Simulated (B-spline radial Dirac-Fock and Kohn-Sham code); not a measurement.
X-ray lines that fill the 1s vacancy in Es⁷⁺

System: einsteinium as Es⁷⁺, configuration [Rn] 5f6.

Method: independent-particle rates on relativistic LDA orbitals of the hole state (multipoles up to L = 3, Coulomb Auger matrix elements, transition energies from Dirac-Fock). Computed with an atomic code on a B-spline grid.

```csv
line,multipole,energy (eV),width (meV),share (%)
K-L1,M1,111598.1,246,0.202
K-L2,E1,112526.4,37000,30.3
K-L3,E1,118007.4,57000,46.8
K-M1,M1,131399.6,79.4,0.0652
K-M2,E1,131821.7,6570,5.40
K-M3,E1,133119.0,13200,10.8
K-M4,E2,133769.5,273,0.224
K-M5,E2,134017.8,297,0.244
K-N1,M1,136500.4,23.9,0.0196
K-N2,E1,136695.6,1680,1.38
K-N3,E1,137049.4,3550,2.91
K-N4,E2,137356.3,84.8,0.0697
K-N5,E2,137419.5,93.1,0.0764
K-O2,E1,138035.1,439,0.360
K-O3,E1,138125.7,930,0.764
K-O4,E2,138249.8,20.3,0.0166
K-O5,E2,138263.8,22.1,0.0182
K-P2,E1,138377.4,97.3,0.0799
K-P3,E1,138397.4,204,0.168
```

The listed lines hold 100.0 % of the radiative rate. The radiative width is 122 eV in the length form and 125 eV in the velocity form; the two differ because the transition energies are not eigenvalue differences of the potential that gave the orbitals. Kα2/Kα1 is 0.648 and Kβ/Kα is 0.293.
